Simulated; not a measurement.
C2H6SSi can be A, `CC1[SiH2]S1`, or B, `CC[Si]S`.

Calculated with an electronic-structure code (gas phase, PBE0-D4/def2-TZVP geometries, no zero-point term in ΔE). CCSD(T)/CBS is the MP2 limit (def2-TZVPP, def2-QZVPP) plus CCSD(T) − MP2 in def2-TZVPP, frozen cores. This one scheme is used for every species. DFT in def2-TZVPP. One conformer a species, not always the lowest.

A:

```xyz
10

C     0.332    0.163   -1.335
C    -0.097   -0.574   -0.094
Si   -0.421    0.264    1.518
S     1.254   -0.926    1.156
H     0.886    1.071   -1.088
H    -0.545    0.448   -1.926
H     0.974   -0.459   -1.964
H    -0.668   -1.479   -0.290
H    -1.473   -0.239    2.429
H    -0.241    1.731    1.596
```

B:

Z-matrix (Å, degrees):
```
C
C 1 1.525
H 1 1.093 2 111.8
H 1 1.093 2 111.4 3 -120.3
H 1 1.093 2 111.4 3 120.3
Si 2 1.909 1 113.6 3 -179.6
H 2 1.098 1 110.9 3 -58.4
H 2 1.098 1 110.9 3 58.7
S 6 2.136 2 99.6 1 -179.3
H 9 1.348 6 100.8 2 0.1
```

Problem. Which is lower in electronic energy at CCSD(T)/CBS, and by how much? (An estimate is asked.)

Solution. The program gave: A, by 18.9 kJ/mol.

Problem. Give E(B) − E(A) in kJ/mol with PBE-D4, MP2/def2-TZVPP, LDA (SPW92), CCSD(T)/def2-TZVPP, r2SCAN-D4, HF/def2-TZVPP, CCSD/def2-TZVPP. (An estimate is asked.)

Solution. The calculation gave: PBE-D4 16.2, MP2/def2-TZVPP 32.2, LDA (SPW92) 22.4, CCSD(T)/def2-TZVPP 14.6, r2SCAN-D4 29.3, HF/def2-TZVPP 10.6, CCSD/def2-TZVPP 11.6. None reverses the order clearly.

Problem. Does the order hold for the free energy at 298.15 K (harmonic terms from PBE0-D4)? (Best estimate.)

Solution. Computed: Yes: G(B) − G(A) = +17.0 kJ/mol, for one conformer each. Modes under 60 cm⁻¹, often nearly free rotors, make the harmonic entropy too high.

Largest T1 diagnostic: 0.013.

Leaving LDA and LC-ωPBE aside and taking each functional with its dispersion term where it has one, the values, not all of them listed here, spread over 28.2 kJ/mol, from BLYP-D4 to PBE-QIDH. LDA lies +6.7 kJ/mol from PBE without D4. From PBE to PBE0 (25 % exact exchange), in def2-TZVPP and without D4, E(B) − E(A) moves by +5.9 kJ/mol.

Wall-clock times of runs on species here (10 atoms): BLYP-D4/def2-TZVPP single point (2 runs), 3.1 to 3.9 s each; PBE-D4/def2-TZVPP single point (2 runs), 3.8 to 4.8 s each; r2SCAN-D4/def2-TZVPP single point (2 runs), 7.5 to 10 s each; MP2/def2-QZVPP single point, 28 s; PBE0-D4/def2-TZVP relaxation (2 runs), 35 to 46 s each; PBE0-D4/def2-TZVP vibrational analysis (2 runs), 3.2 to 6.8 min each. They ran on 2 threads of Arm Neoverse V1 (where recorded). Some hosts were shared, and the program was a development build.
